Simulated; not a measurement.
The nobelium ion No31+, 71 electrons, occupied as [Xe] 4f14 5d3.

Method: Dirac Kohn-Sham, exchange-only PBE, spin-unpolarised, spherical densities, finite nucleus; open shells fill j = l - 1/2 first; Fermi nuclear charge, rms radius 5.9 fm (estimated from 0.836 A^(1/3) + 0.57 fm); computed with a radial shooting solver on a logarithmic mesh with Libxc functionals.

Energy parts (hartree):
part                   energy
total             -36343.9241
kinetic            47601.0821
electron-nucleus  -94224.6317
Hartree            10819.5702
exchange            -539.9448

Orbitals (lengths in bohr, moments of r in powers of bohr; <r^-3> diverges for s and p1/2; r(90%) holds 90 % of the orbital's charge):
| orbital | occ. | eigenvalue (hartree) | <r^4> | r(90%) | <r> | <r^-3> |
|---|---|---|---|---|---|---|
| 1s1/2 | 2 | -5526.936 | 1.109e-07 | 0.0218 | 0.01162 | - |
| 2s1/2 | 2 | -1102.590 | 0.00001418 | 0.0764 | 0.04784 | - |
| 2p1/2 | 2 | -1070.047 | 7.778e-06 | 0.0654 | 0.03804 | - |
| 2p3/2 | 4 | -831.6694 | 0.00001797 | 0.0810 | 0.04973 | 51770 |
| 3s1/2 | 2 | -311.8223 | 0.0005022 | 0.186 | 0.1252 | - |
| 3p1/2 | 2 | -296.5302 | 0.0004153 | 0.178 | 0.1167 | - |
| 3p3/2 | 4 | -240.0205 | 0.0007601 | 0.206 | 0.1376 | 13490 |
| 3d3/2 | 4 | -216.0459 | 0.0004671 | 0.183 | 0.1178 | 2426 |
| 3d5/2 | 6 | -205.3515 | 0.0005503 | 0.191 | 0.1238 | 1744 |
| 4s1/2 | 2 | -107.4969 | 0.009510 | 0.385 | 0.2686 | - |
| 4p1/2 | 2 | -100.2980 | 0.009361 | 0.384 | 0.2649 | - |
| 4p3/2 | 4 | -84.59609 | 0.01576 | 0.437 | 0.3034 | 3832 |
| 4d3/2 | 4 | -73.27185 | 0.01533 | 0.436 | 0.2957 | 665.1 |
| 4d5/2 | 6 | -70.48950 | 0.01750 | 0.451 | 0.3063 | 464.1 |
| 4f5/2 | 6 | -55.63697 | 0.01501 | 0.436 | 0.2860 | 123.1 |
| 4f7/2 | 8 | -54.83966 | 0.01595 | 0.443 | 0.2910 | 113.6 |
| 5s1/2 | 2 | -47.86471 | 0.1246 | 0.728 | 0.5207 | - |
| 5p1/2 | 2 | -44.70501 | 0.1352 | 0.744 | 0.5293 | - |
| 5p3/2 | 4 | -39.84731 | 0.2061 | 0.826 | 0.5898 | 1223 |
| 5d3/2 | 3 | -34.99057 | 0.2450 | 0.865 | 0.6109 | 203.1 |
| 5d5/2 | 0 | -34.14541 | 0.2704 | 0.887 | 0.6268 | 143.0 |
| 6s1/2 | 0 | -27.09755 | 0.9986 | 1.22 | 0.8850 | - |
| 6p1/2 | 0 | -25.60570 | 1.115 | 1.25 | 0.9075 | - |
| 6p3/2 | 0 | -23.54650 | 1.543 | 1.36 | 0.9855 | 532.9 |

The highest occupied level is 5d3/2 at -952.14 eV. For comparison, the ionisation energy in NIST's Atomic Spectra Database is 969 eV (theoretical). In exact Kohn-Sham theory the highest level is minus the ionisation energy, but local and semilocal functionals leave it too shallow, through self-interaction and a potential that decays too fast; potentials with the right tail come closer. The electron density at the nucleus is 1.449e+07 e/bohr^3.

Beside tabulated values, note that spin-unpolarised runs miss the spin-polarisation part of the exchange energy of open shells.

Timing: the calculation behind this took 0.15 s of wall time on one thread (processor not recorded).
